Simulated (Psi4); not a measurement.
C3H7O2, charge -1, singlet, at a GFN2-xTB geometry (a state made from the parent by changing its charge) (a gas-phase anion, which may not be bound at this level). Base run: CAM-B3LYP/STO-3G run with Psi4.

Psi4 was given this input:
```
memory 2 GB

molecule {
-1 1
C     1.16148178    1.07440931   -0.01354193
C     0.58090193   -0.37898641    0.11992827
O     0.95245009   -1.03689518    1.18436146
C    -0.99023775   -0.23630440    0.04919814
O    -1.46724584    0.33697079   -1.17264370
H     0.90045085    1.65004019    0.87414380
H     2.24706218    1.02474447   -0.08483372
H     0.76101945    1.56673367   -0.89947361
H     0.85550716   -0.89054420   -0.87139428
H    -1.31548879    0.37882895    0.90120237
H    -1.41362368   -1.24223813    0.17707521
H    -2.42943692    0.35711934   -1.12396889
}

set {
  basis sto-3g
}

energy('cam-b3lyp')
print_variables()
```

Variants of this job, named by their change:

| change | ΔE vs base (µEh) | SCF cycles | grid points | basis functions | outcome |
|---|---|---|---|---|---|
| base | 0.0 | 9 | 254221 | 32 | converged |
| puream = false | 125 | 9 | 254221 | 32 | converged |
| d_convergence = 1e-10 | 0.0 | 14 | 254221 | 32 | converged |
| basis_guess = sto-3g | 0.0 | 1 | 254221 | 32 | converged |
| dft_radial_points = 150 | 0.0 | 9 | 504366 | 32 | converged |
| dft_radial_points = 35 | 55.2 | 9 | 121036 | 32 | converged |
| diis_max_vecs = 3 | 0.0 | 10 | 254221 | 32 | converged |
| dft_nuclear_scheme = becke | 1.8 | 9 | 252647 | 32 | converged |
| d_convergence = 1e-8 | 0.0 | 12 | 254221 | 32 | converged |
| cholesky_tolerance = 1e-6 (with scf_type cd) | - | - | - | - | input refused |
| scf_type = dfdirj+link | - | - | - | - | input refused |
| df_basis_scf = def2-universal-jkfit | 0.0 | 9 | 254221 | 32 | converged |
| dft_pruning_scheme = robust | 0.0 | 9 | 173423 | 32 | converged |

A gas-phase anion may not be bound at this level; its values then depend on the basis.

- cholesky_tolerance = 1e-6 (with scf_type cd): ended with `psi4.driver.p4util.exceptions.ValidationError: SCF: SCF_TYPE (CD) not supported for range-separated functionals, plese use SCF_TYPE = 'DF' to automatically select the correct JK build.`
- scf_type = dfdirj+link: ended with `psi4.driver.p4util.exceptions.ValidationError: SCF: SCF_TYPE (DFDIRJ+LINK) not supported for range-separated functionals, plese use SCF_TYPE = 'DF' to automatically select the correct JK build.`
